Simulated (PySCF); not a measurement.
# A small calculation by hand: chemical shift, span and skew from a shielding tensor

Al2(mu-OMe)2(Cl)4 (C2H6Al2Cl4O2), SMILES C[O][Al]([Cl])[Cl].C[O][Al]([Cl])[Cl] (of the two monomers; the molecule is their bridged dimer), neutral, multiplicity 1. Atoms are numbered in the order given.

```xyz
16

Al     0.0000     0.0000     1.4019
Al     0.0000     0.0000    -1.4019
O     -1.0879    -0.5340     0.0000
C     -2.1042    -1.5517     0.0000
H     -1.9856    -2.1861     0.9004
H     -3.1056    -1.0780     0.0000
H     -1.9856    -2.1861    -0.9004
Cl     0.6267    -1.7022     2.4864
Cl    -0.6267     1.7022     2.4864
O      1.0879     0.5340     0.0000
C      2.1042     1.5517     0.0000
H      1.9856     2.1861    -0.9004
H      1.9856     2.1861     0.9004
H      3.1056     1.0780     0.0000
Cl     0.6267    -1.7022    -2.4864
Cl    -0.6267     1.7022    -2.4864
```
Charge 0, spin multiplicity 1.

Geometry: PBE-D3(BJ)/def2-SVP. The isomer is the one that the SMILES or the coordinates give; other isomers of the formula were not compared. The values are those of a single conformer.

GIAO shieldings from PBE/pcSseg-1 (PySCF), non-relativistic, no solvent. The symmetric part of the tensor of C4 has the principal values 88.8, 97.5, 179.9 ppm. The same nucleus in TMS has σ = 182.0 ppm at this level (PySCF, at its B3LYP-D3(BJ)/def2-TZVP geometry). Without spin–orbit terms, shifts of atoms bonded to Cl or Br come out too high.

**Question.** Work out the isotropic shielding, the ¹³C shift against TMS, the span and the skew.

**Answer.** 
σ(iso) = (σ11 + σ22 + σ33)/3 = 122.1 ppm. δ = σ(ref) − σ(iso) = 182.0 − (122.1) = 59.9 ppm.
Span Ω = σ33 − σ11 = 91.1 ppm. Skew κ = 3(σ(iso) − σ22)/Ω = 0.81. Tumbling in solution averages the tensor to δ; in a static solid the shielding alone would spread this spin-1/2 line over Ω.
